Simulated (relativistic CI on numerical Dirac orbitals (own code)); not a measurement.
Radial Dirac CI calculation of Yb II: levels, rates and radial parameters.

Command:

```sh
python run_levels.py task.json out
```

Input:

```
atom Yb  Z=70  charge=1  electrons=69
nucleus A=174  rms_radius_fm=5.3108
hamiltonian dirac-coulomb  breit=on  qed=on  c_scale=1
orbitals kli  potential=per-configuration
slater_scale 0.85
correlation p86
mixing on
configurations
  [Xe] 4f14 6s
  [Xe] 4f13 6s2
  [Xe] 4f14 5d
  [Xe] 4f13 5d 6s
  [Xe] 4f14 6p
  [Xe] 4f13 5d2
  [Xe] 4f13 6s 6p
  [Xe] 4f13 5d 6p
  [Xe] 4f12 5d2 6s
  [Xe] 4f14 6d
  [Xe] 4f14 7s
  [Xe] 4f13 6p2
  [Xe] 4f12 5d 6s2
  [Xe] 4f13 5d 6d
  [Xe] 4f14 7p
  [Xe] 4f13 5d 5f
  [Xe] 4f13 6s 7s
  [Xe] 4f14 8s
  [Xe] 4f14 5f
  [Xe] 4f12 6s 6p2
  [Xe] 4f13 6s 7p
  [Xe] 4f13 5d 7s
  [Xe] 4f14 7d
  [Xe] 4f14 8p
  [Xe] 4f13 6s 6d
  [Xe] 4f14 5g
  [Xe] 4f14 6f
  [Xe] 4f13 5f 6s
  [Xe] 4f12 5d 6s 6d
  [Xe] 4f14 9s
  [Xe] 4f13 5f 6p
  [Xe] 4f13 6s 8s
  [Xe] 4f14 8d
  [Xe] 4f12 6s 6p 6d
  [Xe] 4f12 5d 6s 6p
  [Xe] 4f13 6s 7d
  [Xe] 4f13 7s2
  [Xe] 4f12 5d 5f 6s
  [Xe] 4f13 6s 8p
  [Xe] 4f13 6p 6d
end
```

Hardware: one thread of Neoverse-V1, on a shared host. Rates were computed among at most 60 levels.

Q: How large is the problem, and how long does it take?

A: 9484 determinants at the lowest M give 9484 levels; 460 SCF iterations in all; about 18 s of CPU and 0.47 GiB at the peak.
